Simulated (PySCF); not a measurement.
Predicted microwave data (PBE0-D3(BJ)/def2-SVP geometry optimisation, gas phase in PySCF 2.14.0) for one isomer of C3H9NSi:

| Quantity | Value |
| --- | --- |
| Rotational constants | A = 9050, B = 2956, C = 2430 MHz |
| Dipole components | \|μa\| = 0.19 D, \|μb\| = 0.00 D, \|μc\| = 0.53 D |
| Inertial defect | -18.85 u·Å² |
| κ | -0.84 |

**Question.** Which candidate fits, each taken in the one conformer that was computed?
A. `[CH2:1]=[CH:2][CH2:3][NH:4][SiH3:5]` with C1–C2–C3–N4 -125°, C2–C3–N4–Si5 -145°
B. `CC(C)=N[SiH3]`
C. `[CH2:1]=[CH:2][CH2:3][SiH2:4][NH2:5]` with C1–C2–C3–Si4 100°, C2–C3–Si4–N5 49°, C3–Si4–N5–H 158° and -66°
D. `[CH3:1][N:2]1[CH2:3][SiH2:4][CH2:5]1` with C1–N2–C3–Si4 -157°, N2–C3–Si4–C5 19°, C3–Si4–C5–N2 -19°, C1–N2–C5–Si4 157°
E. `[CH3:1][NH:2][SiH:3]1[CH2:4][CH2:5]1` with C1–N2–Si3–C4 74°
F. `[CH2:1]1[CH2:2][NH:3][SiH2:4][CH2:5]1` with C5–C1–C2–N3 -41°, C1–C2–N3–Si4 26°, C2–N3–Si4–C5 -3°, N3–Si4–C5–C1 -19°

**Answer.** D. It is CN1C[SiH2]C1, an asymmetric top, point group Cs. The candidates at the same level (rigid rotor, commonest isotopes):

```json
{"SMILES": "CC(C)=N[SiH3]", "A (MHz)": "7950", "B (MHz)": "2215", "C (MHz)": "1808", "μa (D)": "1.92", "μb (D)": "1.36", "μc (D)": "0.01", "Δ (u·Å²)": "-12.25", "point group": "near Cs", "rotor": "asymmetric top"}
{"SMILES": "CN[SiH]1CC1", "A (MHz)": "9247", "B (MHz)": "2325", "C (MHz)": "2198", "μa (D)": "1.25", "μb (D)": "0.34", "μc (D)": "0.37", "Δ (u·Å²)": "-42.07", "point group": "C1", "rotor": "near-prolate asymmetric top"}
{"SMILES": "C=CCN[SiH3]", "A (MHz)": "19437", "B (MHz)": "1440", "C (MHz)": "1427", "μa (D)": "0.78", "μb (D)": "0.12", "μc (D)": "0.51", "Δ (u·Å²)": "-22.94", "point group": "C1", "rotor": "near-prolate asymmetric top"}
{"SMILES": "CN1C[SiH2]C1", "A (MHz)": "9050", "B (MHz)": "2956", "C (MHz)": "2430", "μa (D)": "0.19", "μb (D)": "0.00", "μc (D)": "0.53", "Δ (u·Å²)": "-18.85", "point group": "Cs", "rotor": "asymmetric top"}
{"SMILES": "C1CN[SiH2]C1", "A (MHz)": "5937", "B (MHz)": "4269", "C (MHz)": "2755", "μa (D)": "0.85", "μb (D)": "0.38", "μc (D)": "0.26", "Δ (u·Å²)": "-20.07", "point group": "C1", "rotor": "asymmetric top"}
{"SMILES": "C=CC[SiH2]N", "A (MHz)": "7227", "B (MHz)": "2196", "C (MHz)": "1945", "μa (D)": "0.54", "μb (D)": "0.88", "μc (D)": "0.15", "Δ (u·Å²)": "-40.21", "point group": "C1", "rotor": "near-prolate asymmetric top"}
```

`C=CCN[SiH3]` has A 115 % too high; `CN[SiH]1CC1` has B 21 % too low; `C=CC[SiH2]N` has B 26 % too low; `C1CN[SiH2]C1` has B 44 % too high; `CC(C)=N[SiH3]` has C 26 % too low. In the right answer the mirror of this Cs structure is the ac plane, so μb vanishes by symmetry. No structure here is proved a minimum.

Time and hardware: 6 timed runs behind this (PBE0-D3(BJ)/def2-SVP geometry optimisation; inputs of 14 atoms) took 26 to 54 s of wall time each (median 36 s), on one thread of various AMD EPYC and Arm Neoverse processors. The hosts were shared with other jobs, which can slow a run.
